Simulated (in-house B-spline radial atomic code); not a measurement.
Ionisation energies along the 44-electron series, configuration [Kr] 4d8, as differences of self-consistent energies. Dirac energy differences include first-order Breit, QED and recoil terms. NIST's values go from ground level to ground level; the uncertainty of those that are theory runs from under 0.1 % in few-electron ions to several per cent in heavy many-electron ones. Computed with an all-electron radial atomic-structure program (B-spline basis): Dirac-Hartree-Fock, average of the configuration, finite nuclei.

For ions that NIST doesn't list, the configuration is carried over from the isoelectronic series.

```tsv
ion	configuration after	ionisation energy (eV)	IE/(q+1)² (eV)	Breit and QED recoil part (eV)	tabulated value (eV)	tabulated kind	computed minus tabulated (eV)
Pu50+	[Kr] 4d7	2946.8	1.133	-2.2114	2918	tabulated theory	29
Am51+	[Kr] 4d7	3051.1	1.1284	-2.3306	3021	tabulated theory	30
Cm52+	[Kr] 4d7	3157.2	1.124	-2.4538	3125	tabulated theory	32
Bk53+	[Kr] 4d7	3265.1	1.1197	-2.5812	3232	tabulated theory	33
Cf54+	[Kr] 4d7	3374.8	1.1156	-2.7129	3340	tabulated theory	35
Es55+	[Kr] 4d7	3486.3	1.1117	-2.849	3449	tabulated theory	37
Fm56+	[Kr] 4d7	3599.6	1.1079	-2.9895	3561	tabulated theory	39
Md57+	[Kr] 4d7	3714.7	1.1043	-3.1344	3675	tabulated theory	40
No58+	[Kr] 4d7	3831.6	1.1007	-3.2839	3790	tabulated theory	42
Lr59+	[Kr] 4d7	?	?	?	?	tabulated theory	?
Rf60+	[Kr] 4d7	4071.0	1.094	-3.5969	4025	tabulated theory	46
Db61+	[Kr] 4d7	4193.3	1.0909	-3.7605	4145	tabulated theory	48
Sg62+	[Kr] 4d7	4317.6	1.0878	-3.929	4267	tabulated theory	51
Bh63+	[Kr] 4d7	4443.6	1.0849	-4.1024	4390	tabulated theory	54
Hs64+	[Kr] 4d7	4571.5	1.082	-4.2809	4516	tabulated theory	55
Mt65+	[Kr] 4d7	4701.2	1.0792	-4.4645	4640	tabulated theory	61
Ds66+	[Kr] 4d7	4832.8	1.0766	-4.6533	4770	tabulated theory	63
Rg67+	[Kr] 4d7	4966.1	1.074	-4.8472	-	-	-
Cn68+	[Kr] 4d7	5101.4	1.0715	-5.0462	-	-	-
Fl70+	[Kr] 4d7	5377.4	1.0667	-5.4598	-	-	-
Mc71+	[Kr] 4d7	?	?	?	-	-	-
Lv72+	[Kr] 4d7	?	?	?	-	-	-
Ts73+	[Kr] 4d7	5805.3	1.0601	-6.1192	-	-	-
Og74+	[Kr] 4d7	5951.7	1.0581	-6.3496	-	-	-
```

(1) Fill in the row of Lr59+.

(2) Fill in the row of Mc71+.

(3) Fill in the row of Lv72+.

Where a p, d or f electron is removed, the computed value is a mean over both j, so part of the spin-orbit splitting enters the gap to the tabulated one, beside averaging over terms, missing correlation and the tabulated value's own uncertainty.

Results:

(1) ionisation energy (eV): 3950.4; IE/(q+1)² (eV): 1.0973; Breit and QED recoil part (eV): -3.4381; tabulated value (eV): 3906; computed minus tabulated (eV): 44.

(2) ionisation energy (eV): 5518.2; IE/(q+1)² (eV): 1.0645; Breit and QED recoil part (eV): -5.6743.

(3) ionisation energy (eV): 5660.8; IE/(q+1)² (eV): 1.0623; Breit and QED recoil part (eV): -5.8941.

Timing: 48 timed runs behind this took 0.37 to 1.3 s of wall time each (median 0.69 s), on one thread (processor not recorded).
